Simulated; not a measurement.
One geometry of AlMe2(OH) (C2H7AlO), several levels of theory.

```yaml
crystal:
  periodic: [false, false, false]
  atoms:
    - {symbol: Al, position_ang: [-0.177104, -0.306114, 0.113744]}
    - {symbol: C, position_ang: [1.761357, -0.421788, -0.178444]}
    - {symbol: C, position_ang: [-1.238616, 1.324346, -0.152970]}
    - {symbol: O, position_ang: [-0.983608, -1.698241, 0.626992]}
    - {symbol: H, position_ang: [2.231702, 0.566248, -0.362565]}
    - {symbol: H, position_ang: [1.986453, -1.064608, -1.057342]}
    - {symbol: H, position_ang: [2.274680, -0.889122, 0.688644]}
    - {symbol: H, position_ang: [-1.634916, 1.696395, 0.816929]}
    - {symbol: H, position_ang: [-2.123080, 1.130261, -0.796421]}
    - {symbol: H, position_ang: [-0.657114, 2.150376, -0.612123]}
    - {symbol: H, position_ang: [-1.439745, -2.487743, 0.913565]}
basis:
  gaussian: {orbitals: def2-TZVP, initial_orbitals: start.molden}
correlation: {method: ccsd_t}
scf: {omitted_lower_state_checks: [starts]}
output: {orbitals: {seedname: orbitals}}
```

The file start.molden holds the orbitals of an earlier run on this structure, at another level or in another basis.

```sh
$ dft run in.yaml --threads 2 --pin off --events-out ev --progress --plain --max-ram 4352MiB
```

Shortened log:

```
Functional definition: HF
1172 factors; integrals over basis functions are off by at most 1.2e-3 eV
mean field evaluation 1: about -10794.8318 eV, gradient 2.6e1 eV
mean field evaluation 2: about -10795.3811 eV, gradient 6.6e-1 eV
mean field evaluation 4: about -10795.5505 eV, gradient 5.9e-3 eV
mean field evaluation 8: about -10795.5505 eV, gradient 8.3e-7 eV
mean field -10795.55050285 eV, -396.7291634929 hartree, gradient 4.1e-6 eV, S^2 0.000000; 0 other end points of the search recorded, 0 dependent functions left out
8 core orbitals not correlated: weight in the atoms' cores, before any rotation towards them, 1.000 or more for the frozen orbitals, at most 0.000 for the correlated occupied ones
reference -10795.55050285 eV, -396.7291634929 hartree; 12, 12 occupied and 152, 152 virtual orbitals, 1172 factors
second order -18.05141867 eV of doubles, -0.00000000 eV of singles
cycle   1  -18.62426741 eV  change   -5.7e-1 eV  update   8.6e-2
cycle   2  -19.03989670 eV  change   -4.2e-1 eV  update   2.5e-2
cycle   3  -19.12853277 eV  change   -8.9e-2 eV  update   1.3e-2
cycle   4  -19.12490067 eV  change    3.6e-3 eV  update   3.0e-3
cycle   5  -19.12458289 eV  change    3.2e-4 eV  update   1.3e-3
cycle   6  -19.12460585 eV  change   -2.3e-5 eV  update   3.9e-4
cycle   7  -19.12441146 eV  change    1.9e-4 eV  update   1.5e-4
cycle   8  -19.12441708 eV  change   -5.6e-6 eV  update   4.4e-5
cycle   9  -19.12442698 eV  change   -9.9e-6 eV  update   1.5e-5
perturbative correction -0.66733125 eV, -0.0245239712 hartree
Total energy: -10815.34226108 eV, -397.4564971925 hartree
Checks for a lower state left out: starts
```

Hardware: 2 threads of Arm Neoverse V1 on a shared host. Wall time 40 s, peak host memory 1.6 GiB.

As the first input, with `hamiltonian: {xc: pbe0, dispersion: d4}` and without the key `correlation` (abridged; 2.8 s):

```
Functional definition: PBE0
mean field -10827.91152798 eV, -397.9184092314 hartree, gradient 1.4e-5 eV, S^2 0.000000
Total energy: -10828.05016919 eV, -397.9235042018 hartree
Checks for a lower state left out: starts
```

First input, but with `hamiltonian: {xc: {name: LC-wPBE}}` and without the key `correlation` (abridged; 2.6 s):

```
Functional definition: LC-wPBE
mean field -10831.34802997 eV, -398.0446983498 hartree, gradient 2.0e-5 eV, S^2 0.000000
Total energy: -10831.34802997 eV, -398.0446983501 hartree
Checks for a lower state left out: starts
```

As the first input, with `gaussian: {orbitals: def2-SVP, initial_orbitals: start.molden}`, `hamiltonian: {xc: pbe0, dispersion: d4}` and without the key `correlation` (abridged; 1.4 s):

```
Functional definition: PBE0
mean field -10820.65989994 eV, -397.6519168162 hartree, gradient 1.3e-5 eV, S^2 0.000000
Total energy: -10820.79853551 eV, -397.6570115793 hartree
Checks for a lower state left out: starts
```

First input, but with `hamiltonian: {xc: {name: BLYP}, dispersion: d4}` and without the key `correlation` (abridged; 2 s):

```
Functional definition: BLYP
mean field -10834.44662487 eV, -398.1585696124 hartree, gradient 1.4e-5 eV, S^2 0.000000
Total energy: -10834.80108391 eV, -398.1715957417 hartree
Checks for a lower state left out: starts
```

As the first input, with `hamiltonian: {xc: pbe}`, `correlation: {method: rpa}` and without the key `output` (abridged; 4.3 s):

```
Functional definition: PBE
mean field -10826.84273661 eV, -397.8791318730 hartree, gradient 8.4e-6 eV, S^2 0.000000
8 core orbitals not correlated: weight in the atoms' cores, before any rotation towards them, 1.000 or more for the frozen orbitals, at most 0.000 for the correlated occupied ones
Total energy: -10824.24328046 eV, -397.7836036213 hartree
Checks for a lower state left out: starts
```

The first input with `hamiltonian: {xc: {name: r2SCAN0}, dispersion: d4}` and without the key `correlation` (abridged; 4.9 s):

```
Functional definition: r2SCAN0
mean field -10832.27920423 eV, -398.0789183730 hartree, gradient 2.1e-5 eV, S^2 0.000000
Total energy: -10832.32803207 eV, -398.0807127629 hartree
Checks for a lower state left out: starts
```

Geometry: PBE-D4/def2-SVP.

LC-ωPBE has ω = 0.4 bohr⁻¹. Correlated methods freeze 8 core orbitals.
